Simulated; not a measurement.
Input:

Input:
```yaml
crystal:
  periodic: [false, false, false]
  atoms:
    - {symbol: C, position_ang: [2.32789572, -0.42765613, -0.50848369]}
    - {symbol: C, position_ang: [1.50607480, -0.30299822, 0.77295281]}
    - {symbol: C, position_ang: [0.19692976, -0.06002438, 0.95542187]}
    - {symbol: C, position_ang: [-0.70239563, 0.13849557, -0.24261442]}
    - {symbol: C, position_ang: [-1.33982300, 1.53421192, -0.18457204]}
    - {symbol: C, position_ang: [-1.80533704, -0.92978637, -0.24342187]}
    - {symbol: H, position_ang: [1.72514454, -0.29226280, -1.40941714]}
    - {symbol: H, position_ang: [3.14023290, 0.31402311, -0.54759742]}
    - {symbol: H, position_ang: [2.81417479, -1.41182524, -0.58881737]}
    - {symbol: H, position_ang: [2.14075191, -0.44408932, 1.65990710]}
    - {symbol: H, position_ang: [-0.20669138, 0.06859332, -1.23698037]}
    - {symbol: H, position_ang: [-2.04667090, 1.69708957, -1.01031540]}
    - {symbol: H, position_ang: [-1.86520111, 1.65573899, 0.76757979]}
    - {symbol: H, position_ang: [-0.56929943, 2.30820063, -0.23295857]}
    - {symbol: H, position_ang: [-2.51569032, -0.78546298, -1.06960837]}
    - {symbol: H, position_ang: [-1.36969137, -1.92832971, -0.33414333]}
    - {symbol: H, position_ang: [-2.34712728, -0.89512989, 0.70665516]}
basis:
  gaussian:
    orbitals: 6-31G
total_charge: -1
magnetization: {spin_polarized: false}
correlation: {method: ccsd_t, electrons: outside_noble_gas}
```

Problem. Predict the final energy.

Solution. -234.02248 Eh (CCSD(T)/6-31G). The basis has 76 functions.

It need not be the lowest isomer of its formula. Whether it binds its extra electron was not tested at this geometry.
